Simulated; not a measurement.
Task: Coherent X-ray form factor from a spherical all-electron density. All-electron calculation, scalar-relativistic Kohn-Sham, PBE, spin-unpolarised, spherical densities, point nucleus. Program: a radial shooting solver on a logarithmic mesh with Libxc functionals.

sin(theta)/lambda (1/angstrom)  f0 (electrons)
0.05                                    90.220
0.1                                     86.159
0.15                                    81.556
0.2                                     77.019
0.25                                    72.668
0.3                                     68.582
0.4                                     61.397
0.5                                     55.393
0.6                                     50.241
0.8                                     41.812
1                                       35.383
1.25                                    29.194
1.5                                     24.280
2                                       17.607

The species is in the configuration that NIST lists as its ground one. Which atom or ion scatters so?

Result: Neutral uranium, [Rn] 5f3 6d1 7s2. Extrapolating in s^2 from the first two rows gives f0(0) = 91.6, near the electron count 92; among species with that count, the fall with angle is slower the higher Z, and the table is that of Z = 92; from so few rows the species is fixed only to a neighbour or two.

Time and hardware: the calculation behind this took 3.5 s of wall time on one thread (processor not recorded).
